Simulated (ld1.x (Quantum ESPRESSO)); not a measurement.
## How hard is this actinium (Ac) TM potential?

ld1.x (Quantum ESPRESSO) 7.5 input, shortened:

```
&input
   title='Ac', zed=89., rel=2, dft='PBE', iswitch=3,
   config='[Rn] 5f-2 6d1 7s2 7p0', rel_dist='average'
 /
 &inputp
   pseudotype=2, tm=.true., lloc=0,
   nlcc=.false.
 /
4
6P  2  1   6.00   0.00  1.80  1.80  0.0
6D  3  2   1.00   0.00  3.10  3.10  0.0
5F  4  3  -2.00   0.30  3.45  3.45  0.0
7S  1  0   2.00   0.00  2.80  2.80  0.0
 &test
   configts(1)='6p6 6d1 7s2 7p0'
 /
```

Open shells are filled in proportion to 2j + 1 (rel_dist='average').

The pseudo-atom Hamiltonian at the reference potential is diagonalised in spherical Bessel functions j_l(qr) that vanish at 20 bohr, with q² up to the cutoff. All-electron valence levels (Ry): 6p1/2 -1.8428, 7p1/2 -0.1150, 6p3/2 -1.3502, 7p3/2 -0.0787, 6d3/2 -0.1821, 6d5/2 -0.1544, 7s -0.2902.

**Question.** How do the lowest levels (Ry) of each channel move with the cutoff, and are there ghosts?

**Answer.**

```tsv
cutoff (Ry)	p1/2 #1	p1/2 #2	p3/2 #1	p3/2 #2	p3/2 #3	d3/2 #1	d5/2 #1	d5/2 #2	f5/2 #1	f5/2 #2	f7/2 #1	f7/2 #2	s #1	s #2	Σ f·Δε (mRy)
8	-1.7399	-0.0913	-1.2835	-0.0685	0.0568	-0.1812	-0.1540	0.0460	0.0881	0.1933	0.0881	0.1934	-0.2857	-0.0014	482.2
12	-1.7516	-0.0918	-1.3107	-0.0698	0.0563	-0.1820	-0.1543	0.0460	0.0881	0.1933	0.0881	0.1933	-0.2889	-0.0033	342.8
21	-1.8286	-0.0922	-1.3459	-0.0702	0.0561	-0.1821	-0.1544	0.0460	0.0881	0.1933	0.0881	0.1933	-0.2893	-0.0034	47.2
30	-1.8392	-0.0923	-1.3473	-0.0702	0.0561	-0.1821	-0.1544	0.0460	0.0881	0.1932	0.0881	0.1933	-0.2899	-0.0035	19.5
40	-1.8403	-0.0923	-1.3496	-0.0702	0.0561	-0.1821	-0.1544	0.0460	0.0881	0.1930	0.0881	0.1932	-0.2900	-0.0036	7.7
50	-1.8422	-0.0924	-1.3499	-0.0702	0.0561	-0.1821	-0.1544	0.0460	0.0880	0.1925	0.0881	0.1932	-0.2901	-0.0036	2.4
70	-1.8426	-0.0924	-1.3502	-0.0702	0.0561	-0.1821	-0.1544	0.0460	0.0865	0.1701	0.0880	0.1926	-0.2901	-0.0036	0.5
90	-1.8427	-0.0924	-1.3502	-0.0702	0.0561	-0.1821	-0.1544	0.0460	0.0240	0.0912	0.0875	0.1881	-0.2902	-0.0036	0.2
400	-1.8428	-0.0924	-1.3502	-0.0702	0.0561	-0.1821	-0.1544	0.0460	0.0151	0.0909	0.0350	0.0921	-0.2902	-0.0036	0.0
```

Result: no extra level below or beside the all-electron valence levels (p1/2, p3/2, d3/2, d5/2, f5/2, f7/2, s tested); 10 mRy is reached at 40 Ry and 1 mRy at 70 Ry.

The calculation behind this took 2.3 s of wall time on one thread (processor not recorded).
